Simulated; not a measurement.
Reactions of C2H8BFSi, SMILES `BC[SiH](C)F`.

Calculated with an electronic-structure code (gas phase, PBE0-D4/def2-TZVP geometries, no zero-point term in ΔE). CBS: MP2 limit from def2 TZ/QZ plus the TZ coupled-cluster correction, frozen cores. This one scheme is used for every species. DFT in def2-TZVPP. For Br, Ge outer-core shells are correlated without core-valence functions, which leaves a few kJ/mol of doubt a bond. Scalar relativity is left out up to krypton. Each species was taken in one conformer, which may not be the lowest. Close contacts that the SMILES don't draw, and that count in the energies: Br···B 2.32 Å in `BCBr`.

| reaction | CCSD/CBS(def2) (kcal/mol) | PBE-D4 (kcal/mol) |
| --- | --- | --- |
| `BC[SiH](C)F` + `CC(=N)F` → `BC(=N)F` + `CC[SiH](C)F` | 13.2 | 13.2 |
| `BC[SiH](C)F` + H–F → `C[SiH](F)F` + `BC` | -33.0 | -29.7 |
| `BC[SiH](C)F` + `BNC` → `BCN(B)C` + `C[SiH2]F` | 23.1 | 23.4 |
| `BC[SiH](C)F` + `[GeH3][Br]` → `C[SiH](F)[GeH3]` + `BCBr` | 33.1 | 28.0 |
| `BC[SiH](C)F` + `BO[SiH2]N` → `BO[SiH2]B` + `C[SiH](F)CN` | 49.9 | 47.1 |
| `BC[SiH](C)F` + H₂O → `C[SiH](O)F` + `BC` | -22.2 | -19.5 |
| `BC[SiH](C)F` + H₂S → `C[SiH](F)CS` + BH₃ | 19.7 | 20.9 |

**Question.** Give the CCSD(T)/CBS values in the same order. (Estimate.)

**Answer.** The program gave: 13.1, -31.9, 23.1, 31.8, 50.2, -21.4, 19.7 kcal/mol.

Largest T1 diagnostic: 0.014, for `BC(=N)F`.

Wall-clock times of runs on species here (2 to 14 atoms): PBE-D4/def2-TZVPP single point (21 runs), 0.2 to 3.3 s each; PBE0-D4/def2-TZVP vibrational analysis (17 runs), 0.8 s to 3 min each. They ran on 2 to 4 threads of various AMD EPYC, Arm Neoverse and Intel Xeon processors (where recorded). Some hosts were shared, and the program was a development build.
